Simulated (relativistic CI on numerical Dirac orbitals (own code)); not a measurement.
## Sensitivity of the levels of Ds³⁹⁺ to α and to the nuclear radius

Method of calculation: Dirac-Coulomb-Breit CI, KLI orbitals optimised for each configuration, derivatives by finite differences, unscaled Slater integrals, QED left out (own radial code, finite nucleus).

CI space (outside the closed core [Kr] 4d10 4f14): 5s2.5p6.5d3, 5s2.5p6.5d2.5f, 5s2.5p5.5d4, 5s2.5p6.5d.5f2, 5s2.5p6.5d2.6s, 5s.5p6.5d4, 5s2.5p6.5d.5f.6s, 5s2.5p6.5d2.6p. Levels of other configurations are missing.

With x = (α/α₀)² − 1 an excitation energy changes as ω = ω₀ + qx; K = 2q/ω₀ is the relative enhancement. Terms are leading LS components, so labels can repeat. The field-shift factor is F = δν/δ⟨r²⟩ for the transition from the lowest level.

Lowest level 5s2.5p6.5d3 2D_3/2.

```tsv
Level	ω₀ (cm⁻¹)	q (cm⁻¹)	K	F (GHz/fm²)
5s2.5p6.5d3 4F_5/2	267679	296700	2.22	96.3
5s2.5p6.5d3 4P_3/2	281355	295000	2.1	96.2
5s2.5p6.5d3 4P_1/2	295987	295700	2	96.5
5s2.5p6.5d3 2G_7/2	297851	298100	2	97.9
5s2.5p6.5d3 2H_9/2	298488	295000	1.98	99.8
5s2.5p6.5d3 2D_5/2	359030	302200	1.68	101
5s2.5p6.5d3 4F_7/2	558886	592000	2.12	195
5s2.5p6.5d3 4F_9/2	574550	593800	2.07	198
5s2.5p6.5d3 4P_3/2	581923	593500	2.04	193
5s2.5p6.5d3 2P_1/2	590187	593200	2.01	198
5s2.5p6.5d3 4P_5/2	591975	591200	2	189
5s2.5p6.5d3 2H_11/2	601676	592400	1.97	201
5s2.5p6.5d3 2F_5/2	619233	596700	1.93	194
5s2.5p6.5d3 2F_7/2	620429	592000	1.91	196
5s2.5p6.5d3 2D_3/2	670671	595600	1.78	203
5s2.5p6.5d3 2G_9/2	864325	890700	2.06	295
5s2.5p6.5d3 2P_3/2	895328	889600	1.99	295
5s2.5p6.5d3 2D_5/2	921411	887500	1.93	298
5s2.5p5.5d4 4P°_3/2	1290903	96230	0.149	219
5s2.5p5.5d4 4D°_5/2	1534272	392500	0.512	316
5s2.5p5.5d4 4P°_1/2	1559697	392900	0.504	309
5s2.5p5.5d4 4D°_7/2	1563614	393400	0.503	318
5s2.5p5.5d4 2D°_3/2	1564695	388700	0.497	316
```

At this charge energies of transitions that change n are usually good to better than 1 %, and those within a shell (Δn = 0) to a few per cent. Terms inside the open d or f shell come out 10 to 20 % too wide with unscaled integrals.
